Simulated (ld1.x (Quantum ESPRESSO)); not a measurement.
Configuration tests for Ir (RRKJ)

ld1.x (Quantum ESPRESSO) 7.5 input, shortened:

```
&input
   title='Ir', zed=77., rel=1, dft='REVPBE', iswitch=3,
   config='[Xe] 4f14 5d7 6s2 6p0'
 /
 &inputp
   pseudotype=2, tm=.false., rho0=0.02, lloc=-1, rcloc=2.25,
   nlcc=.true., new_core_ps=.true.
 /
3
6S  1  0   2.00   0.00  2.25  2.25  0.0
5P  2  1   6.00   0.00  1.80  1.80  0.0
5D  3  2   7.00   0.00  1.65  1.65  0.0
 &test
   configts(1)='5p6 5d7 6s2 6p0'
 /
```

Energies are relative to the spin-unpolarised reference configuration 5p6 5d7 6s2 6p0; without spin polarisation the order of configurations can differ from experiment. Not all tests gave a result: 4 of 7 tests not solved or not reliable. Left out of the table: 5p6 5d7 6s1 6p0 (solver errors, printed error -3.9 eV); 5p6 5d7 6s1.5 6p0 (solver errors, printed error -8.5 eV); 5p6 5d6 6s2 6p0 (solver errors, printed error -1759 eV); 5p6 5d6 6s2 6p1 (solver errors, printed error -1892 eV). The frozen-core shift is the all-electron ΔE with the core orbitals held at their reference shape minus the fully relaxed ΔE.

```tsv
valence configuration	charge	ΔE all-electron (eV)	error AE − PS (meV)	frozen-core shift (meV)
5p6 5d7 6s0 6p0	+2	27.115	-44	+10
5p6 5d6 6s0 6p0	+3	57.571	-17	+20
5p6 5d7 6s0 6p2	0	10.989	-240	+3.1
```

Levels in the configuration 5p6 5d7 6s0 6p2:

```
level  all-electron (eV)  pseudo (eV)
   5p            -58.254      -58.266
   5d            -10.414      -10.538
   6p             -2.767       -2.742
```

Note: ghost state, extra bound levels that the all-electron valence spectrum of the same l lacks: s at -6.4 eV. A true bound ghost makes a file unfit for plane-wave use.

Cost: the run behind this took 3.5 s (wall time) on one thread (processor not recorded).
